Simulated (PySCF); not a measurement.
H3MgNS, SMILES [SH][Mg][NH2]. Atoms are numbered in the order given.

```xyz
6

Mg     0.0098     0.5528     0.0000
N     -0.0087     2.4360     0.0000
H     -0.0167     3.0337     0.8140
H     -0.0167     3.0337    -0.8140
S      0.0775    -1.7435     0.0000
H     -1.2635    -1.8574     0.0000
```

Geometry optimised at B3LYP-D3(BJ)/def2-TZVP. The values are those of a single conformer.

The numbers are results of ωB97X/def2-TZVPD (PySCF), not measurements.

Mulliken values depend strongly on the basis, most of all with diffuse functions as here. ESP charges are fitted to the potential on shells at 1.4 to 2.0 van der Waals radii. Atomic charges (e):

| atom | Mulliken | IAO | meta-Löwdin | ESP fit |
|---|---|---|---|---|
| Mg1 | 0.69 | ___ | 1.43 | 1.07 |
| N2 | -0.46 | -1.29 | -1.11 | -1.45 |
| H3 | 0.11 | 0.25 | 0.20 | 0.42 |
| H4 | 0.11 | 0.25 | 0.20 | 0.42 |
| S5 | -0.60 | ___ | -0.80 | -0.58 |
| H6 | 0.15 | ___ | 0.09 | 0.12 |

Problem. Fill in the missing entries. (An estimate is asked for; the answer gives what the named calculation found.)

Solution. 
- Mg1, IAO: 1.55
- S5, IAO: -0.83
- H6, IAO: 0.08
